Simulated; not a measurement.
Molecule: sum formula SiHF, charge 0, multiplicity 1. SMILES: F[SiH]

Atoms: Si1, H2, F3. Bonds: Si1-H2, Si1-F3.

Optimised bond lengths (Å) and angles (degrees) at several levels: HF/def2-TZVP with the program; SVWN5/def2-TZVP with the program; B3LYP-D3(BJ)/def2-TZVP with the program.

```tsv
coordinate	HF/def2-TZVP	SVWN5/def2-TZVP	B3LYP-D3(BJ)/def2-TZVP
Si1-H2	1.520	1.557	1.538
Si1-F3	1.587	1.613	1.620
H2-Si1-F3	97.1	95.7	96.4
```
